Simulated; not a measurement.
CH7BSi2 can be A, `C[SiH]1B[SiH2]1`, or B, `B1C[SiH2][SiH2]1`.

Computed with an electronic-structure code on PBE0-D4/def2-TZVP structures; ΔE is electronic, products minus reactants. CBS: MP2 limit from def2 TZ/QZ plus the TZ coupled-cluster correction, frozen cores. DFT in def2-TZVPP. B3LYP here is the variant with VWN-RPA as its local correlation; programs differ in this.

A:

```xyz
11

C    -0.8772   -1.4019   -0.5841
Si   -0.0018   -0.5609    0.8354
B     0.0767    1.2670    1.2674
Si    0.7227    1.6899   -0.4368
H    -0.1939   -2.0280   -1.1618
H    -1.6498   -2.0564   -0.1678
H    -1.3577   -0.6853   -1.2497
H     0.6415   -1.6039    1.6871
H     0.5760    1.6828    2.2660
H     0.1896    1.1184   -1.6999
H     1.8738    2.5783   -0.7559
```

B:

```xyz
11

B     1.0692    0.1227   -0.4799
C     0.7248   -1.2425    0.1351
Si   -0.6345   -0.1020    0.9254
Si   -0.4437    1.1814   -1.1009
H     1.9080    0.7932    0.0632
H     1.4392   -1.7225    0.7989
H     0.1393   -1.9673   -0.4322
H    -1.9281   -0.8235    0.8736
H    -0.3471    0.4368    2.2733
H    -1.5431    0.6627   -1.9558
H    -0.3841    2.6610   -1.1008
```

Question: Which isomer does CCSD(T)/CBS put lower? Give the gap. (Best estimate.)

Answer: the program gave: B, by 73.8 kJ/mol.

Question: Give E(B) − E(A) in kJ/mol with PBE0-D4, B3LYP-D4, B3LYP, MP2/def2-TZVPP, B2PLYP, CCSD/def2-TZVPP, BLYP-D4. (An estimate is asked.)

Answer: the program gave: PBE0-D4 -78.7, B3LYP-D4 -68.4, B3LYP -66.2, MP2/def2-TZVPP -72.9, B2PLYP -69.1, CCSD/def2-TZVPP -75.6, BLYP-D4 -60.4. None reverses the order clearly.

Question: Does the order hold for the free energy at 298.15 K (harmonic terms from PBE0-D4)? (An estimate is asked.)

Answer: Computed: Yes: G(B) − G(A) = -72.4 kJ/mol.

Largest T1 diagnostic: 0.015.

In def2-TZVPP, CCSD(T) changes the Hartree–Fock value by +12.9 kJ/mol (the triples alone add +3.8 kJ/mol) and MP2 by +11.7 kJ/mol. From PBE to PBE0 (25 % exact exchange), in def2-TZVPP and without D4, E(B) − E(A) moves by −9.1 kJ/mol.

Wall times of runs on species here (11 atoms): BLYP-D4/def2-TZVPP single point (2 runs), 3.6 to 3.9 s each; PBE0-D4/def2-TZVPP single point (2 runs), 5.5 to 6.5 s each; B3LYP-D4/def2-TZVPP single point (2 runs), 8.5 to 9 s each; PBE0-D4/def2-TZVP relaxation (2 runs), 47 to 56 s each; PBE0-D4/def2-TZVP vibrational analysis (2 runs), 3.6 to 3.7 min each; CCSD(T)/def2-TZVPP single point (2 runs), 9.5 to 9.7 min each. They ran on 2 threads of Arm Neoverse V1. The hosts were shared, and the program was a development build.
